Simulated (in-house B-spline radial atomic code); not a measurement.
Ionising Cf7+ with different functionals

Computed with a radial B-spline atomic code at the basis-set limit: four-component Dirac-Coulomb Hamiltonian, Fermi nucleus of rms radius 5.84348 fm, spin-restricted, spherical fractional occupations for the functionals. The ionisation energy is the difference of two self-consistent energies, [Rn] 5f5 → [Rn] 5f4, without Breit or QED terms; ε is the level of the shell that loses the electron (mean over j). The electron is taken from both j subshells in proportion to 2j + 1, so the result is a j average, not the step between ground levels.

Hybrids are left out here: with spherical fractional occupations of an open shell their exact exchange keeps a self-interaction that integer-occupation calculations don't have.

| method | rung | ΔSCF (eV) | -ε(5f) (eV) |
| --- | --- | --- | --- |
| LDA VWN5 | LDA | 114.04 | 103.94 |
| relativistic LDA | LDA | ? | ? |
| LDA PW92 | LDA | 114.03 | 103.93 |
| LDA exchange-only | LDA | 112.02 | 101.94 |
| PBE | GGA | ? | ? |
| PBEsol | GGA | 113.82 | 103.72 |
| BLYP | GGA | 113.45 | 103.36 |
| RPBE | GGA | 113.74 | 103.64 |
| PW91 | GGA | 113.85 | 103.75 |
| BP86 | GGA | 113.86 | 103.76 |
| AM05 | GGA | 113.87 | 103.77 |
| OLYP | GGA | 114.47 | 104.33 |

(1) What does PBE give?

(2) What does relativistic LDA give?

(3) How do they compare with the NIST value?

Answers

(1) ΔSCF 113.77 eV, and -ε(5f) = 103.68 eV.

(2) ΔSCF 114.29 eV, and -ε(5f) = 104.19 eV.

(3) NIST lists 113 eV ± 2.1 (tabulated theory, ground level to ground level). Errors run from -0.88 to +1.57 eV; all lie within about twice that uncertainty, so the table can't rank the methods.

Timing: 12 timed runs behind this needed 1.9 to 2.7 s of wall time each (median 2 s), on one thread (processor not recorded).
